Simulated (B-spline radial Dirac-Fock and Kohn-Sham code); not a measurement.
**Binding energies of Cf in different valence configurations**

Model: Dirac-Fock energy differences between relaxed states, corrected for Breit and QED terms. Program: an atomic code on a B-spline grid. Electron correlation is not included.

Reference: the tabulated ground configuration [Rn] 5f10 7s2, with 1s 134939.6 eV, 2p3/2 19909.9 eV, 4s 1825.2 eV, 4p3/2 1301.1 eV, 5d3/2 145.5 eV, 6p1/2 38.67 eV, Kα1 115029.7 eV, Kβ1 129809.3 eV, Lα1 15656.4 eV, Lβ2 18969.4 eV.

Shifts from the reference in eV.

```
    configuration  average energy      1s   2p3/2      4s   4p3/2   5d3/2  6p1/2    Kα1    Kβ1    Lα1    Lβ2
 [Rn] 5f9 7s2 7p1           +3.04   +8.67   +9.13   +9.49   +9.45   +8.51  +6.40  -0.45  -0.83  -0.33  -0.29
 [Rn] 5f8 6d2 7s2           +8.80  +11.40  +12.18  +12.99  +12.91  +10.84  +6.93  -0.78  -1.63  -0.77  -0.71
    [Rn] 5f10 6d2           +5.82   -1.63   -1.76   -1.75   -1.72   -1.80  -1.59  +0.12  +0.09  -0.04  -0.06
        [Rn] 5f12          +11.92  -11.28  -11.95  -12.59  -12.53  -11.42  -8.46  +0.67  +1.23  +0.51  +0.55
[Rn] 5f10 6d1 7s1           +2.69   -1.02   -1.08   -1.08   -1.05   -1.09  -0.97  +0.06  +0.03  -0.02  -0.03
    [Rn] 5f11 7s1           +4.15   -6.45   -6.82   -7.17   -7.13   -6.45  -4.72  +0.37  +0.69  +0.28  +0.29
[Rn] 5f10 7s1 7p1           +2.13   +1.57   +1.58   +1.55   +1.58   +1.57  +1.57  -0.01  -0.01   0.00   0.00
 [Rn] 5f9 6d1 7s2           +2.56   +5.65   +6.01   +6.40   +6.37   +5.43  +3.55  -0.37  -0.77  -0.36  -0.34
```

Values without a named source are computed, but for edge energies of neutral atoms, which are taken from tables.
